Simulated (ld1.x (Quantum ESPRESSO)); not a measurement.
**Zn (Z = 30): PAW pseudisation with BP86, scalar-relativistic reference atom.**

* Element: Zn (Z = 30)
* Generator: ld1.x (Quantum ESPRESSO) 7.5
* Type: PAW
* Functional: BP86
* Relativity: scalar-relativistic
* Frozen core: [Ar]
* Valence charge: 12
* Reference configuration: 3d10 4s1 4p1
* Partial waves: 4s (bound): rcut 1.95, rcutus 2.10 bohr; 4s channel at 0.3 Ry: rcut 1.95, rcutus 2.10 bohr; 4p (bound): rcut 1.90, rcutus 2.50 bohr; 4p channel at 2.8 Ry: rcut 1.90, rcutus 2.50 bohr; 3d (bound): rcut 0.95, rcutus 1.30 bohr; 3d channel at -0.1 Ry: rcut 0.95, rcutus 1.30 bohr
* Local potential: all-electron potential smoothed inside 2.10 bohr (lloc = -1)
* Core correction: Bessel-smoothed model core inside 1.10 bohr
* Augmentation charge: PSQ, inside the norm-conserving radii

Question: Does the generator finish with these settings?

Answer: Yes, a potential is produced and its reference levels are reproduced.

Question: Estimate the cutoffs (Ry, on a coarse ladder) from which the occupation-weighted sum of valence levels, in a spherical-Bessel basis at the reference potential, stays within 10 and 1 mRy of its value at 400 Ry.

Answer: 80 Ry and 120 Ry.

Question: Does the potential have ghost states?

Answer: No extra level below or beside the all-electron valence levels (s, p, d, f tested).

Question: Is the overlap operator S = 1 + Σ q|β⟩⟨β| positive definite (Bessel basis up to 400 Ry)?

Answer: Yes: its lowest eigenvalue is 0.40 (s channel).

Question: Which valence shell sets the plane-wave cutoff?

Answer: 3d: its level needs 80 Ry to come within 1 mRy, against 8 Ry for 4s.

Question: Tests: 3d10 4s2 4p0; 3d10 4s1 4p0; 3d10 4s0 4p0; 3d10 4s0 4p1; 3d9 4s2 4p0; 3d8 4s0 4p0; 3d10 4s1.5 4p0. Which has the largest error in its energy relative to the reference configuration, and how large is it?

Answer: 3d8 4s0 4p0, with -1129 meV (all-electron minus pseudo) on +125.95 eV.

Time and hardware: the calculation behind this needed 1.8 s (wall time) on one thread (processor not recorded).
